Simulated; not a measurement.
Species: Ne. Configuration: [Ne]. Calculated with a radial shooting solver on a logarithmic mesh with Libxc functionals: non-relativistic Kohn-Sham, PBE, spin-polarised, spherical densities, point nucleus.

X-ray form factor f0, the Fourier transform of the density (f0(0) = 10):

| sin(theta)/lambda (1/angstrom) | f0 (electrons) |
|---|---|
| 0.05 | 9.822 |
| 0.1 | 9.325 |
| 0.15 | 8.599 |
| 0.2 | 7.753 |
| 0.25 | 6.878 |
| 0.3 | 6.040 |
| 0.4 | 4.605 |
| 0.5 | 3.542 |
| 0.6 | 2.805 |
| 0.8 | 1.985 |
| 1 | 1.616 |
| 1.25 | 1.380 |
| 1.5 | 1.215 |
| 2 | 0.924 |

The calculation behind this took 0.07 s (wall time) on one thread (processor not recorded).
